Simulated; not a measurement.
C₁₄H₁₀O₄Ru₂⁺, that is [CpRu(CO)2]2 bridged with one electron fewer. Charge 1, multiplicity 2. Geometry PBE-D4/def2-SVP; atoms count from 1.

```xyz
30

Ru    1.2031    0.5875   -0.2005
C     0.7537    1.2781   -1.8846
O     0.5124    1.7215   -2.9279
C     0.5154   -1.2857   -0.6667
O     0.9113   -2.2697   -1.1806
Ru   -1.2032   -0.5865    0.2004
C    -0.7527   -1.2813    1.8826
O    -0.5109   -1.7267    2.9249
C    -0.5156    1.2866    0.6684
O    -0.9106    2.2705    1.1830
C     2.4536    0.1982    1.6882
C     2.3823    1.6153    1.4518
C     2.9746    1.8917    0.1756
C     3.4291    0.6368   -0.3810
C     3.1141   -0.3982    0.5625
C    -3.4238   -0.7197    0.3924
C    -3.1487    0.3802   -0.4866
C    -2.4812   -0.1266   -1.6537
C    -2.3659   -1.5508   -1.5057
C    -2.9354   -1.9237   -0.2428
H     2.1032   -0.3268    2.5854
H     1.9367    2.3588    2.1257
H     3.0950    2.8819   -0.2818
H     3.9566    0.5064   -1.3342
H     3.3271   -1.4676    0.4337
H    -3.9456   -0.6642    1.3561
H    -3.3926    1.4326   -0.2906
H    -2.1558    0.4624   -2.5201
H    -1.9047   -2.2378   -2.2275
H    -3.0214   -2.9432    0.1536
```

In the def2 sets Ru takes a core potential; there is no spin–orbit coupling. Single mean-field runs in def2-TZVP are fitted with def2-universal-jkfit.

Q: Estimate the Mulliken populations of the heavy atoms from the PBE0/def2-TZVP orbitals of the program.

A: 
| atom | charge (e) | spin (α − β) | d electrons |
| --- | --- | --- | --- |
| Ru1 | 0.31 | 0.11 | 6.65 |
| C2 | 0.01 | 0.00 | – |
| O3 | -0.09 | 0.02 | – |
| C4 | 0.01 | 0.06 | – |
| O5 | -0.12 | 0.16 | – |
| Ru6 | 0.31 | 0.11 | 6.65 |
| C7 | 0.01 | 0.00 | – |
| O8 | -0.09 | 0.02 | – |
| C9 | 0.01 | 0.06 | – |
| O10 | -0.12 | 0.16 | – |
| C11 | -0.13 | -0.02 | – |
| C12 | -0.09 | 0.08 | – |
| C13 | -0.14 | 0.01 | – |
| C14 | -0.13 | 0.02 | – |
| C15 | -0.10 | 0.08 | – |
| C16 | -0.13 | 0.01 | – |
| C17 | -0.10 | 0.08 | – |
| C18 | -0.13 | -0.02 | – |
| C19 | -0.10 | 0.08 | – |
| C20 | -0.13 | 0.01 | – |
Mulliken values depend strongly on the basis.

Q: Where does the spin sit?

A: Summed by element: Ru 0.22, C 0.44, O 0.36, H -0.02, of 1 unpaired in all. Largest on single atoms: O5 0.16, O10 0.16, Ru1 0.11.

Q: And the Mayer bond orders between heavy atoms (over 0.3)?

A: Ru1–C2 1.07 (1.87 Å); Ru1–C4 0.73 (2.05 Å); Ru1–Ru6 0.33 (2.71 Å); Ru1–C9 0.73 (2.05 Å); Ru1–C11 0.44 (2.30 Å); Ru1–C12 0.41 (2.28 Å); Ru1–C13 0.45 (2.23 Å); Ru1–C14 0.46 (2.23 Å); Ru1–C15 0.41 (2.28 Å); C4–Ru6 0.73 (2.05 Å); Ru6–C7 1.07 (1.87 Å); Ru6–C9 0.73 (2.05 Å); Ru6–C16 0.45 (2.23 Å); Ru6–C17 0.41 (2.28 Å); Ru6–C18 0.44 (2.30 Å); Ru6–C19 0.41 (2.28 Å); Ru6–C20 0.45 (2.23 Å); C2–O3 2.26 (1.16 Å); C4–O5 2.10 (1.18 Å); C7–O8 2.26 (1.16 Å); C9–O10 2.10 (1.18 Å); C11–C12 1.19 (1.44 Å); C11–C15 1.21 (1.43 Å); C12–C13 1.25 (1.43 Å); C13–C14 1.15 (1.45 Å); C14–C15 1.24 (1.44 Å); C16–C17 1.25 (1.43 Å); C16–C20 1.15 (1.45 Å); C17–C18 1.20 (1.44 Å); C18–C19 1.20 (1.44 Å); C19–C20 1.25 (1.43 Å).
